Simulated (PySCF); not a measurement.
Calculation: PBE-D3(BJ)/def2-TZVP // CAM-B3LYP-D3(BJ)/def2-SVP run with PySCF. Gas-phase values, no solvent. One relaxed conformer stands for a flexible species; it need not be the lowest. 

Reference species (SMILES): `[N](C)(C)[In]([N](C)C)[N](C)C` (neutral, multiplicity 1).

```json
{
  "LUMO": "-1.56 eV",
  "HOMO–LUMO gap": "2.82 eV"
}
```

Changed species: `[InH3]` (3 of 3 N(CH3)2 replaced by H; the reference has 0 of 3 N(CH3)2 replaced by H).

### Question
What does the change do to the LUMO and HOMO–LUMO gap?

### Answer
the LUMO decreases by 1.09 eV, to -2.65 eV; the HOMO–LUMO gap increases by 1.53 eV, to 4.35 eV.
